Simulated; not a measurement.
Po, configuration [Xe] 4f14 5d9 6s2 6p5 (not the ground configuration). All-electron calculation, scalar-relativistic Kohn-Sham, r2SCAN, spin-polarised, spherical densities, finite nucleus; open shells are filled with parallel spins first (spin-orbit coupling, left out, can overturn this in heavy ions); meta-GGA in the generalised Kohn-Sham scheme; Fermi nuclear charge, rms radius 5.5628 fm. Program: a radial shooting solver on a logarithmic mesh with Libxc functionals.

Normalised radial functions P(r) = r R(r), r in bohr:

r,5d down
0.0009413,0.0000
0.001276,0.0000
0.001729,0.0001
0.002362,0.0001
0.003201,0.0003
0.004339,0.0007
0.00588,0.0015
0.007969,0.0034
0.0108,0.0075
0.01464,0.0160
0.01984,0.0332
0.0271,0.0669
0.03673,0.1241
0.04978,0.2100
0.06746,0.3115
0.09143,0.3785
0.1239,0.3204
0.1679,0.0630
0.2276,-0.3223
0.3109,-0.5555
0.4214,-0.3254
0.5711,0.3018
0.774,0.8970
1.049,1.0554
1.422,0.7859
1.927,0.4015
2.611,0.1414
3.567,0.0310
4.835,0.0041
6.552,0.0002
8.88,0.0000

5d down: eigenvalue -37.966 eV, 2 radial nodes at r = 0.177, 0.500 bohr, <r> = 1.15 bohr, 90 % of the charge inside 1.72 bohr.

The run behind this took 0.33 s on one thread (processor not recorded).
